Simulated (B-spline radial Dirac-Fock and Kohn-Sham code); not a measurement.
# Np²⁹⁺: scattering cross sections and density moments

System: neptunium as Np²⁹⁺ in the configuration [Kr] 4d10 4f14 5s2 5p2.

Calculated with a radial finite-basis atomic code, using Dirac-Fock orbitals of the configuration average with a finite nucleus.

```
Sum of ⟨r⟩                          : 16.30 bohr
Sum of ⟨r²⟩                         : 6.412 bohr²
Sum of ⟨1/r⟩                        : 771.62 per bohr
Langevin diamagnetic susceptibility : -5.08 × 10⁻⁶ cm³/mol
Lamb shielding (α²/3)Σ⟨1/r⟩         : 13700 ppm
```

Coherent scattering is the Thomson cross section weighted by f₀², without anomalous dispersion; incoherent scattering is Klein-Nishina weighted by S. The Lamb formula is the non-relativistic shielding expression. Electron correlation is left out. A dash stands where the photon energy is too low for the approximation behind that column; near and below the binding energies the other columns are rough too.

```tsv
hν (keV)	coherent (b)	incoherent (b)	incoherent per electron (b)
1	2712	–	–
8.0478	2081	3.962	0.0619
10	1847	5.325	0.0832
20	982.0	11.27	0.176
30	593.4	15.48	0.242
50	293.3	20.53	0.321
100	97.57	23.95	0.374
500	5.517	17.74	0.277
```

Incoherent scattering overtakes coherent scattering between 100 and 500 keV.
